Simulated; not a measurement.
All-electron atom: the curium ion Cm3+ in [Xe] 4f14 5d10 5f7 6s1 6p6 6f1 (not the ground configuration). Calculated with a radial shooting solver on a logarithmic mesh with Libxc functionals: Dirac Kohn-Sham, exchange-only PBE, spin-unpolarised, spherical densities, finite nucleus; open shells fill j = l - 1/2 first; Fermi nuclear charge, rms radius 5.8153 fm.

Spin-orbit splittings of the eigenvalues, e(l+1/2) - e(l-1/2), with zeta = 2 splitting/(2l+1) and mean radii in bohr:

| shell | occ. | splitting (eV) | zeta (eV) | <r> j=l-1/2 | <r> j=l+1/2 |
|---|---|---|---|---|---|
| 2p | 6 | 4739 | 3160 | 0.04254 | 0.05333 |
| 3p | 6 | 1104 | 736.1 | 0.1292 | 0.1486 |
| 3d | 10 | 218.5 | 87.41 | 0.1278 | 0.1334 |
| 4p | 6 | 294.0 | 196.0 | 0.2961 | 0.3337 |
| 4d | 10 | 53.29 | 21.32 | 0.3287 | 0.3397 |
| 4f | 14 | 14.39 | 4.110 | 0.3250 | 0.3303 |
| 5p | 6 | 73.22 | 48.81 | 0.6353 | 0.7149 |
| 5d | 10 | 10.95 | 4.378 | 0.7893 | 0.8168 |
| 5f | 7 | 1.477 | 0.4219 | 1.158 | 1.186 |
| 6p | 6 | 12.77 | 8.513 | 1.467 | 1.683 |
| 6d | 0 | 1.144 | 0.4578 | 2.249 | 2.334 |
| 6f | 1 | 0.07928 | 0.02265 | 4.513 | 4.559 |
| 7p | 0 | 2.376 | 1.584 | 3.411 | 3.797 |
| 7f | 0 | 0.04035 | 0.01153 | 8.167 | 8.216 |

Timing: the calculation behind this took 0.17 s (wall time) on one thread (processor not recorded).
